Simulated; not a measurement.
`C=C[Si](F)(F)Cl` + H₂ → `F[SiH](F)Cl` + `C=C` at 400 K and 1 bar (hydrogenolysis of the Si–C bond).

Isolated molecules relaxed with PBE0-D4/def2-TZVP; ΔE leaves out vibrations. CCSD(T)/CBS adds triple-zeta CCSD(T) − MP2 to the extrapolated MP2 energy (def2 sets, frozen cores). This one scheme is used for every species. One conformer a species, not always the lowest.

| species | CCSD(T)/CBS energy (Eh) | H − E (kJ/mol) | S (J/(mol·K)) |
| --- | --- | --- | --- |
| `C=C[Si](F)(F)Cl` | -1026.53542 | 167.2 | 390.5 |
| H₂ | -1.17544 | 38.0 | 139.0 |
| `F[SiH](F)Cl` | -949.23245 | 65.7 | 320.7 |
| `C=C` | -78.48111 | 149.4 | 232.7 |

H − E and S are ideal-gas, rigid-rotor, harmonic terms from PBE0-D4/def2-TZVP, for one conformer and one mirror image of each species. For small species the MP2-based limit differs from directly extrapolated CCSD(T) by up to some mEh (0.8 for H₂); such offsets cancel only in part. 1 Eh = 2625.50 kJ/mol, R = 8.31446 J/(mol·K).

Q: By hand: ΔE, ΔH, ΔS and ΔG.

A: ΔE = (-949.23245) + (-78.48111) − (-1026.53542) − (-1.17544) = -0.00270 Eh = -7.1 kJ/mol. Δ(H − E) = 65.7 + 149.4 − 167.2 − 38.0 = 9.9, so ΔH = 2.8 kJ/mol. ΔS = 320.7 + 232.7 − 390.5 − 139.0 = 23.9 J/(mol·K). ΔG = 2.8 − 400 × (23.9)/1000 = -6.8 kJ/mol.

Q: By hand: the equilibrium constant, and the temperature at which ΔG would vanish if ΔH and ΔS stayed fixed.

A: log₁₀ K = −ΔG/(RT ln 10) = 0.9. ΔG = 0 at ΔH/ΔS = 117 K, though so small a ΔH makes that figure unsure.

TΔS isn't small against ΔH here. A doubt of 5 kJ/mol in ΔE shifts log₁₀ K by 0.7 here. Other conformers and mirror images would add mixing entropy, several J/(mol·K) or more a flexible species. These are equilibria of isolated gas molecules and say nothing of rates. Largest T1 diagnostic: 0.011 (customary marks: 0.02 for closed shells, 0.045 for open ones).

Wall-clock times of runs on species here (2 to 9 atoms): PBE0-D4/def2-TZVP relaxation (4 runs), 0.15 to 34 s each; PBE0-D4/def2-TZVP vibrational analysis (4 runs), 0.15 s to 2.5 min each. They ran on 2 to 4 threads of AMD EPYC 7R13 (where recorded). Some hosts were shared, so the times are rough. The program was a development build.
